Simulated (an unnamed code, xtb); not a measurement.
## Two isomers of C3H5F3O

Structure I is `OCCC(F)(F)F`, a singlet and structure II is `C[C@H](O)C(F)(F)F`, a singlet. Both are isolated molecules in the gas phase, relaxed with B3LYP-D3(BJ)/def2-SVP; the shapes shown needn't be the lowest conformers.

I (Å):

```csv
atom,x (Å),y (Å),z (Å)
C,-1.4599,0.3743,0.5914
C,-0.3517,0.3430,1.6481
C,-0.8511,0.0147,3.0341
F,-1.7466,0.9252,3.4667
F,-1.4593,-1.1863,3.0716
F,0.1517,-0.0145,3.9274
O,-0.9499,0.6182,-0.6975
H,-0.6281,1.5285,-0.7316
H,-1.9533,-0.6089,0.5564
H,-2.2310,1.1117,0.8864
H,0.1545,1.3204,1.7080
H,0.4042,-0.4067,1.3704
```

II (Å):

| atom | x (Å) | y (Å) | z (Å) |
| --- | --- | --- | --- |
| C | -1.4863 | 0.7634 | 0.3460 |
| C | -0.7724 | 0.7647 | 1.6852 |
| C | -1.0045 | -0.5370 | 2.4528 |
| F | -0.6592 | -1.6219 | 1.7500 |
| F | -2.2929 | -0.6681 | 2.8086 |
| F | -0.2668 | -0.5402 | 3.5861 |
| O | 0.6028 | 0.9466 | 1.4606 |
| H | -1.0878 | -0.0429 | -0.2862 |
| H | -1.3124 | 1.7238 | -0.1583 |
| H | -2.5675 | 0.6179 | 0.4789 |
| H | -1.1928 | 1.5600 | 2.3341 |
| H | 1.0549 | 0.9449 | 2.3155 |

Energies in hartree; the thermal terms are from GFN2-xTB frequencies at re-optimised GFN2-xTB minima (ideal gas, soft modes damped towards free rotors, one conformer each, 298.15 K, 1 atm) and include the zero-point energy:

|  | I | II |
| --- | --- | --- |
| E, CCSD(T)/def2-SVP | −490.534427 | −490.540288 |
| E, MP2/def2-SVP | −490.466283 | −490.472260 |
| E, MP2/def2-TZVPP | −491.402276 | −491.406923 |
| zero-point energy | 0.082122 | 0.081628 |
| H(298 K) − E | 0.090541 | 0.090200 |
| G(298 K) − E | 0.049905 | 0.049852 |

**Question.** Correct the CCSD(T) difference for the basis set by the MP2 change, then work out ΔE, ΔE₀, ΔH and ΔG for I → II in kcal/mol (1 Eh = 627.51 kcal/mol) and the equilibrium ratio [II]/[I].

**Answer.** 1. Differences II − I: CCSD(T) −0.005861, MP2 in the small set −0.005977, MP2 in the large set −0.004647 Eh.
2. ΔE = −0.005861 + (−0.004647 − (−0.005977)) = −0.004531 Eh = −2.84 kcal/mol.
3. ΔE₀ = ΔE + ΔZPE = −0.004531 + (−0.000494) Eh = −3.15 kcal/mol.
4. ΔH = ΔE + (−0.000341) Eh = −3.06 kcal/mol.
5. ΔG = ΔE + (−0.000053) Eh = −2.88 kcal/mol, so ΔS = (ΔH − ΔG)/T = −2.5 J/(mol K).
6. kT = 0.9442 mEh, so K = [II]/[I] = exp(−ΔG/kT) = exp(+4.85) ≈ 130.

Structure II is favoured at this temperature. An error of 1 kcal/mol in ΔG would change K by a factor of 5.4. GFN2-xTB found them nearly level. Mirror images and further conformers aren't counted.

As drawn, both hold the same kinds of bond in the same numbers. Structure I has 0 methyl groups, II 1.

Other levels gave ΔE = −0.1 (GFN2-xTB); −0.9 (HF/STO-3G, GFN2-xTB geometries); −3.8 (r2SCAN-D4/def2-SVP, GFN2-xTB geometries); −3.1 (B3LYP-D3(BJ)/def2-SVP); −2.6 (HF/def2-SVP); −3.8 (MP2/def2-SVP); −3.7 (CCSD(T)/def2-SVP) kcal/mol. The correlated steps freeze 7 core orbitals. Programs: unnamed code, xtb 6.7.1.

Wall-clock times with 12 atoms in the input: unnamed code (10 runs), 0.67 to 26 s each. They ran on 2 threads of Intel Xeon. Each time covers all that its run computed. The hosts were shared with other jobs. The unnamed code was a development build.
